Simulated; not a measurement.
Consider the ligand exchange at a Y–F bond: `[CH3][Y]([F])[F]` + CH₃OH → `C[O][Y]([CH3])[F]` + H–F.

Isolated molecules relaxed with PBE0-D4/def2-TZVP; ΔE leaves out vibrations. CCSD(T)/CBS adds triple-zeta CCSD(T) − MP2 to the extrapolated MP2 energy (def2 sets, frozen cores). This one scheme is used for every species. Functionals use def2-TZVPP. HSE06 is defined as in plane-wave codes. Elements past krypton have def2 core potentials. For Y outer-core shells are correlated without core-valence functions, which leaves a few kJ/mol of doubt a bond. One conformer a species, not always the lowest.

Is it downhill or uphill in electronic energy at CCSD(T)/CBS, and by how much? (Estimate.)

The program gave: Uphill: ΔE = +47.0 kJ/mol.

What do these levels give: LDA (SPW92), revPBE-D4, r2SCAN0-D4, HSE06-D4, revPBE, BLYP, PBE0, r2SCANh, HSE06, LC-ωPBE, SCS-MP2/def2-TZVPP, CCSD(T)/def2-TZVPP? (Best estimate.)

The calculation gave: LDA (SPW92) 47.6, revPBE-D4 54.9, r2SCAN0-D4 53.0, HSE06-D4 51.9, revPBE 59.3, BLYP 59.1, PBE0 54.6, r2SCANh 55.4, HSE06 54.3, LC-ωPBE 59.9, SCS-MP2/def2-TZVPP 42.4, CCSD(T)/def2-TZVPP 41.9 kJ/mol.

Largest T1 diagnostic among the species: 0.015.

Leaving LDA and LC-ωPBE aside and taking each functional with its dispersion term where it has one, the values, not all of them listed here, spread over 9.4 kJ/mol, from PBE-QIDH to B97M-V. LDA lies −9.0 kJ/mol from PBE without D4. In def2-TZVPP, CCSD(T) changes the Hartree–Fock value by −15.8 kJ/mol (the triples alone add −2.0 kJ/mol) and MP2 changes it by −19.4 kJ/mol. The D4 term adds −4.0 kJ/mol with B3LYP and −2.4 kJ/mol with PBE0; it sums over pairs of atoms, weighted by their polarisabilities, and B3LYP, whose exchange is more repulsive, gets the larger term.

B3LYP here is the variant with VWN-RPA as its local correlation; programs differ in this.

Wall times of runs on species here (2 to 11 atoms): revPBE-D4/def2-TZVPP single point (4 runs), 0.15 to 1.3 s each on 2 to 4 threads; PBE-D4/def2-TZVPP single point (4 runs), 0.2 to 1.7 s each on 2 to 4 threads; LC-wPBE/def2-TZVPP single point (2 runs), 1.4 to 1.8 s each on 4 threads; B97M-V/def2-TZVPP single point (4 runs), 0.45 to 4.4 s each on 2 to 4 threads; PBE0-D4/def2-TZVP relaxation (4 runs), 0.76 to 38 s each on 2 to 4 threads; PBE0-D4/def2-TZVP vibrational analysis (4 runs), 1.2 to 81 s each on 2 to 4 threads. The processor wasn't recorded. The program was a development build.
